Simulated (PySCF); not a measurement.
# Finite-field polarisability of Po²⁺ (polonium, charge +2)

[Xe] 4f14 5d10 6s2 6p2, high-spin 3P determinant. Calculation: PySCF 2.14, in x2c-TZVPPall with one added diffuse shell each of s, p, d, f type (12s8p7d4f, 99 functions); scalar relativity by spin-free X2C-1e. Frozen: [Xe] 4f14 5d10. Energy changes in a uniform field (μhartree):

```
axis  F (au)        HF       MP2      CCSD   CCSD(T)
   x  0.0036  -101.697  -101.435  -101.492  -101.502
   x  0.0072  -406.837  -405.791  -406.016  -406.056
   y  0.0034   -98.961   -98.963   -99.135   -99.159
   y  0.0068  -395.957  -395.966  -396.657  -396.752
```

By symmetry the remaining axis equals y.

(1) Derive α along x at CCSD(T) from the two fields.

(2) And the mean polarisability at each level?

Spin-orbit coupling is strong in this species (close to jj coupling), so the high-spin LS determinant is a model state, not a physical level.

Results:

(1) With ΔE = −αF²/2 − γF⁴/24, α = −(16 ΔE(F) − ΔE(2F))/(6F²) = 15.66 bohr³.

(2) The components xx, yy, zz at CCSD(T) are 15.66, 17.15, 17.15, the third axis being equal by symmetry to one of the two computed. Means: HF 16.64, MP2 16.63, CCSD 16.65, CCSD(T) 16.66 bohr³.
